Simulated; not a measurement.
A geometry optimisation was started from the structure below. HfI3 (intended: SMILES [I][Hf]([I])[I]), bond Hf1-I2 stretched by 0.5 A.

```xyz
4

Hf     0.1013     0.0810     0.0425
I     -2.4403    -1.8732    -0.3303
I      0.0451     2.5258    -1.1514
I      2.2940    -0.7336     1.4391
```
Charge 0, spin multiplicity 2.

Method: PBE0/def2-TZVP with def2 ECPs, unrestricted as run.

After 5 energy evaluations the energy has fallen by 86.9 kJ/mol and the intended bonds are there. The end point (D3h): minimum.

Final geometry:
```xyz
4

Hf    -0.0013    -0.0007     0.0004
I     -2.1114    -1.6392    -0.2673
I     -0.0340     2.4310    -1.1367
I      2.1468    -0.7910     1.4036
```

At the end point <S²> = 0.76. Spin–orbit coupling is left out, which matters for heavy atoms. The multiplicity was held at 2; other spin states were not compared, and one may lie lower. Bonds are judged by distance (1.2 times the sum of covalent radii, 1.32 for bridging hydrogen, 1.5 where pieces are held stiffly; atoms across a flat four-ring of two O, N, S or halogen bridges, and doubly bridged s-block atoms, are not joined).
